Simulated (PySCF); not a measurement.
Isomers of H6O2Si3. All species are isolated molecules in the gas phase. One relaxed conformer stands for each flexible species; it need not be the lowest. Strings in code marks are SMILES.

The four lowest singlet excitations (Tamm–Dancoff). The numbers are results of ωB97X-D3(BJ)/def2-TZVP // B3LYP-D3(BJ)/def2-TZVP in PySCF, not measurements. Excitations are Tamm–Dancoff values on a coarser integration grid. The basis has no diffuse functions, so Rydberg states are missing or too high.

```
state  energy (eV)  wavelength (nm)  oscillator strength
-----  -----------  ---------------  -------------------
S1            5.71              217                0.001
S2            6.62              187                0.010
S3            6.66              186                0.091
S4            7.01              177                0.034
```

**Question.** Say which member gives these states.
A. `O[Si@@H]1O[SiH2][SiH2]1` (H–O–Si–Si torsion 179°)
B. `O[SiH]1[SiH2]O[SiH2]1` (H–O–Si–Si torsion 44°)
C. `O=[SiH][Si@@H](O)[SiH3]` (O–Si–Si–Si torsion 119°, Si–Si–O–H torsion -2°)
D. `O=[SiH]O[SiH2][SiH3]` (O–Si–O–Si torsion 0°, Si–O–Si–Si torsion 0°)

**Answer.** D, `O=[SiH]O[SiH2][SiH3]` (O–Si–O–Si torsion 0°, Si–O–Si–Si torsion 0°)
